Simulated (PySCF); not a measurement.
The same groups moved round the core (pyridine fluoro). Isolated molecules, 0 K electronic values unless said otherwise. Strings in code marks are SMILES.

The dipole moment from two functionals at the same geometries (B3LYP-D3(BJ)/def2-SVP), both in PySCF: PBE-D3(BJ)/def2-TZVP and TPSSh-D3(BJ)/def2-TZVP. 

```
species      PBE-D3(BJ)/def2-TZVP (D)  TPSSh-D3(BJ)/def2-TZVP (D)
-----------  ------------------------  --------------------------
`Fc1ccccn1`                      3.04                        3.17
`Fc1cccnc1`                      1.94                        1.99
`Fc1ccncc1`                      0.90                        0.82
```

Over these rows, drawn at random from the members with no instability flagged (it was tested for open shells, ions and some series alone), PBE minus TPSSh-D3(BJ): mean -0.03 D, from -0.13 D to +0.08 D.
